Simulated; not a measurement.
A set of 12 reactions (redistribution), with CCSD(T)/CBS values in kJ/mol:

| reaction | ΔE |
| --- | --- |
| `[CH3][SbH][CH2]S` + `[CH3][In]([Cl])[Cl]` → `S[CH2][SbH2]` + `C[CH2][In]([Cl])[Cl]` | 40.4 |
| `C[SiH](O)C(N)=O` + `S[SiH2]CCl` → `C[SiH](O)S` + `NC(=O)[SiH2]CCl` | -1.3 |
| `[SiH3][GeH2][SiH2][GeH2][SiH2][GeH3]` + `CC[SiH2][SiH3]` → `[SiH3][SiH2][SiH2][GeH2][SiH2][GeH3]` + `C[CH2][GeH2][SiH3]` | 23.3 |
| `[O]=[Ta]([OH])([OH])[F]` + `N[SiH2][SiH2][SeH]` → `[NH2][Ta](=[O])([OH])[F]` + `O[SiH2][SiH2][SeH]` | 3.5 |
| `[SiH3][O][GeH]` + `C[CH2][Zn][F]` → `[F][Ge][O][SiH3]` + `C[CH2][ZnH]` | -54.5 |
| `N[SiH](O)Br` + `CNB(F)S` → `CN[SiH](O)Br` + `NB(F)S` | 8.1 |
| `B[SiH](F)C=C` + `BO[SiH]([SiH3])Cl` → `BO[SiH](F)C=C` + `B[SiH]([SiH3])Cl` | -31.5 |
| `N[Si@H](F)N[Si@@H](N)Cl` + `B/C=C/[SiH3]` → `B/C=C\[SiH](N)F` + `N[SiH](Cl)N[SiH3]` | 24.8 |
| `[CH3][Sn-]1[O]C(C(F)(F)F)=CC(C(F)(F)F)=[O+]1` + `[SH][Al]([Cl])[Cl]` → `[CH3][Sn][SH]` + `FC(F)(F)C1=CC(C(F)(F)F)=[O+][Al-]([Cl])([Cl])[O]1` | -89.8 |
| `[F][Ti]([F])([SH])[Cl]` + `BB(C)F` → `[F][Ti]([F])([F])[SH]` + `BB(C)Cl` | 23.1 |
| `C[O][AlH][CH2]F` + `[OH][GeH2][O][SiH3]` → `F[CH2][AlH][O][SiH3]` + `C[O][GeH2][OH]` | -5.0 |
| `OC[SiH2]O[SiH3]` + `BN[SiH2]OC` → `BN[SiH2]CO` + `CO[SiH2]O[SiH3]` | -2.2 |

Isolated molecules relaxed with PBE0-D4/def2-TZVP; ΔE leaves out vibrations. CBS: MP2 limit from def2 TZ/QZ plus the TZ coupled-cluster correction, frozen cores. This one scheme is used for every species. Double bonds are as drawn, so ΔE can hold a change between cis and trans. DFT in def2-TZVPP. B3LYP here is the variant with VWN-RPA as its local correlation; programs differ in this. Elements past krypton have def2 core potentials. For Br, Ge, In, Sb, Se, Sn, Ta, Ti outer-core shells are correlated without core-valence functions, which leaves a few kJ/mol of doubt a bond. Scalar relativity is left out up to krypton. Each species was taken in one conformer, which may not be the lowest.

Give the mean, mean absolute and largest difference (level minus CCSD(T)/CBS, kJ/mol) for: r2SCAN-D4, PBE0-D4, B3LYP-D4, ωB97X-V, B2PLYP, B3LYP, HF/def2-TZVPP, SCS-MP2/def2-TZVPP, CCSD/def2-TZVPP, CCSD(T)/def2-TZVPP, HF/def2-QZVPP, HF/CBS(def2), MP2/CBS(def2), CCSD/CBS(def2). (Estimate.)

The calculation gave: 
```csv
level,mean,mean absolute,largest
r2SCAN-D4,-1.9,3.1,-9.7
PBE0-D4,-1.9,2.9,-8.0
B3LYP-D4,-1.2,2.8,-9.2
ωB97X-V,-1.4,3.2,-10.3
B2PLYP,-0.6,2.1,-6.8
B3LYP,-1.3,3.0,-7.5
HF/def2-TZVPP,-1.5,4.9,-24.6
SCS-MP2/def2-TZVPP,-0.6,1.4,-5.3
CCSD/def2-TZVPP,-1.6,2.2,-8.9
CCSD(T)/def2-TZVPP,-1.3,1.6,-5.1
HF/def2-QZVPP,-1.3,5.2,-25.5
HF/CBS(def2),-1.3,5.2,-25.7
MP2/CBS(def2),0.9,1.6,5.1
CCSD/CBS(def2),-0.3,1.2,-3.7
```

The largest T1 diagnostic in the set is 0.025, for `[F][Ti]([F])([SH])[Cl]` (customary mark 0.02).

CCSD(T)/CBS is a level of theory with its own doubt, and the functionals carry their triple-zeta basis error, so these figures describe this set and don't rank the functionals.

Wall times of runs on species here (5 to 20 atoms): PBE0-D4/def2-TZVPP single point (48 runs), 1.4 to 17 s each on 2 to 11 threads, plus one NVIDIA H100 GPU for 8 of the runs; r2SCAN-D4/def2-TZVPP single point (48 runs), 1.9 to 18 s each on 2 to 11 threads, plus one NVIDIA H100 GPU for 8 of the runs; wB97X-V/def2-TZVPP single point (48 runs), 3 to 33 s each on 2 to 11 threads, plus one NVIDIA H100 GPU for 8 of the runs; MP2/def2-QZVPP single point (45 runs), 3.8 to 51 s each on 2 to 11 threads, plus one NVIDIA H100 GPU for 11 of the runs; PBE0-D4/def2-TZVP relaxation (48 runs), 8 s to 2.4 min each on 2 to 11 threads, plus one NVIDIA H100 GPU for 11 of the runs; CCSD(T)/def2-TZVPP single point (46 runs), 3.6 s to 15 min each on 2 to 11 threads, plus one NVIDIA H100 GPU for 12 of the runs. They ran on various AMD EPYC, Arm Neoverse and Intel Xeon processors (where recorded). Some hosts and some GPUs were shared, so the times are rough. The program was a development build.
